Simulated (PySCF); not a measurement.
Species: SiMe2(OiPr)2, C₈H₂₀O₂Si.
Cartesian coordinates in Å at the PBE0-D3(BJ)/def2-SVP level; atoms count from 1:
```xyz
31
C8H20O2Si angstrom
Si     1.0833   -0.5028    0.3826
C      1.5576   -0.6829    2.1768
H      1.7234   -1.7448    2.4169
H      0.7592   -0.3153    2.8395
H      2.4821   -0.1303    2.4041
C      2.4567   -1.0368   -0.7566
H      2.6572   -2.1133   -0.6437
H      3.3820   -0.4885   -0.5204
H      2.2071   -0.8408   -1.8093
O      0.7470    1.0786   -0.0393
C     -0.2122    1.8883    0.6158
C     -1.0296    2.6098   -0.4398
C      0.4912    2.8498    1.5584
H     -0.8974    1.2495    1.2100
H     -0.3685    3.2285   -1.0661
H     -1.7875    3.2614    0.0208
H     -1.5421    1.8895   -1.0942
H      1.0585    2.3016    2.3250
H      1.1983    3.4765    0.9933
H     -0.2299    3.5070    2.0679
O     -0.2933   -1.4304    0.2257
C     -1.3298   -1.3632   -0.7296
C     -2.2202   -2.5729   -0.5210
C     -0.8003   -1.2736   -2.1521
H     -1.9299   -0.4526   -0.5311
H     -1.6562   -3.4969   -0.7229
H     -3.0945   -2.5419   -1.1884
H     -2.5725   -2.6098    0.5198
H     -0.2176   -0.3512   -2.2967
H     -0.1542   -2.1372   -2.3765
H     -1.6295   -1.2664   -2.8756
```

Method used: delta-SCF UKS SCAN, pcX-2 on the ionised atom, pcseg-1 elsewhere, spin-free X2C (PySCF). Vertical ΔSCF values, vacuum level as zero.

Some binding energies are withheld.

```json
{"atom(s)": "C2/C6", "bonded to": "3 H and Si", "level": "C 1s", "binding energy (eV)": "?"}
{"atom(s)": "C11/C22", "bonded to": "O, 2 C and H", "level": "C 1s", "binding energy (eV)": "291.94"}
{"atom(s)": "C12/C13/C23/C24", "bonded to": "C and 3 H", "level": "C 1s", "binding energy (eV)": "290.39"}
{"atom(s)": "O10/O21", "bonded to": "C and Si", "level": "O 1s", "binding energy (eV)": "?"}
{"atom(s)": "Si1", "bonded to": "2 O and 2 C", "level": "Si 1s", "binding energy (eV)": "?"}
{"atom(s)": "Si1", "bonded to": "2 O and 2 C", "level": "Si 2p3/2", "binding energy (eV)": "106.73"}
```

Problem. What is the O 1s binding energy of O10/O21?

Solution. 537.20 eV (oxygen bonded to C and Si).

Problem. What is the Si 1s binding energy of Si1?

Solution. 1846.79 eV (silicon bonded to 2 C and 2 O).

Problem. Fill in C 1s for C2/C6.

Solution. 289.84 eV (carbon bonded to Si and 3 H). The nearest listed C 1s value is that of C12/C13/C23/C24; the shift against it is -0.55 eV.

Lowest listed C 1s: C2/C6, bonded to 3 H and Si. Highest, 2.10 eV above it: C11/C22, bonded to O, 2 C and H. The widest gap between neighbouring values is 1.55 eV, between 290.39 and 291.94 eV.

Problem. Which photon energy gives electrons from C 1s of C2/C6 a kinetic energy of 150 eV, and what is their de Broglie wavelength?

Solution. hν = 289.84 + 150 = 439.84 eV, recoil neglected; λ = 12.264 Å/√(E/eV) = 1.00 Å.

One atom of each set of topologically equivalent atoms was ionised and stands for the set; in this conformer not all members are related by symmetry, and their own values weren't computed. Spin–orbit and ligand-field terms were added within each 2p shell after the spin-free SCF. 2p1/2 minus 2p3/2 (ligand field included): Si 0.63 eV. Isolated species at its PBE0-D3(BJ)/def2-SVP geometry (one conformer only).

Time: 1.8 min wall, 4.8 min CPU; peak memory 1.8 GiB. Hardware: AMD EPYC 7R43, 2 threads, shared host.
